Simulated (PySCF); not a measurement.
H4P2, triplet, at a GFN2-xTB geometry (a higher spin typed on purpose: for a closed-shell molecule this is an excited state).

The PySCF input:
```python
from pyscf import gto, scf, cc

mol = gto.Mole()
mol.atom = '''
    P    -1.22513273   -0.18858373    0.40247436
    P     1.15923065    0.20673919   -0.32030056
    H    -1.60413451    1.03387345   -0.14579888
    H    -1.45834842   -0.84719140   -0.80534801
    H     1.54695439   -0.87997430    0.45161677
    H     2.50405968    0.42096026   -0.73307690
'''
mol.basis = 'def2-svp'
mol.spin = 2
mol.verbose = 4
mol.build()

mf = scf.UHF(mol)
mf.kernel()

mycc = cc.CCSD(mf)
mycc.kernel()
et = mycc.ccsd_t()
print('E(CCSD(T)) = %.10f' % (mycc.e_tot + et))
```

**Question.** What does this run give for the SCF-reference Mulliken (on the basis functions themselves) charges in atom order, total energy?

**Answer.** 
The SCF-reference Mulliken (on the basis functions themselves) charges in atom order is P1 0.03, P2 0.11, H3 -0.03, H4 -0.03, H5 -0.02, H6 -0.06 and the total energy is -683.7962 Eh.

These values belong to the state on which the SCF converged, which isn't shown to be the lowest.
